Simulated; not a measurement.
Z-matrix (Å, degrees):
```
Ge
C 1 1.936
O 1 1.801 2 103.3
H 1 1.542 2 114.3 3 117.3
H 1 1.543 2 112.5 3 -116.3
Ge 2 1.963 1 112.3 3 36.1
H 2 1.093 1 109.0 3 157.7
H 2 1.092 1 109.5 3 -84.4
H 3 0.959 1 114.2 2 -173.8
O 6 1.774 2 108.7 1 -61.2
H 6 1.546 2 109.2 1 60.1
H 6 1.536 2 111.6 1 -177.3
H 10 0.967 6 108.4 2 47.0
```

The species carries charge 0 and has multiplicity 1.

List the PBE0/def2-TZVPP orbital energies in eV (the Gaussian-basis code of the program). (Estimate.)

The program gave: Occupied: -10860.43, -10859.96, -1358.64, -1358.17, -1208.46, -1208.45, -1208.44, -1207.99, -1207.99, -1207.98, -522.78, -521.81, -278.42, -171.42, -170.96, -121.25, -121.19, -121.17, -120.76, -120.74, -120.73, -34.21, -34.05, -34.04, -33.97, -33.97, -33.74, -33.60, -33.58, -33.53, -33.52, -27.73, -26.75, -19.87, -15.73, -14.97, -13.56, -12.50, -11.78, -10.74, -10.42, -10.00, -9.76, -9.39, -8.73, -8.44, -7.90. Lowest empty: -0.06, 0.84, 1.08, 1.20, 1.57, 2.02, 2.17, 2.68.
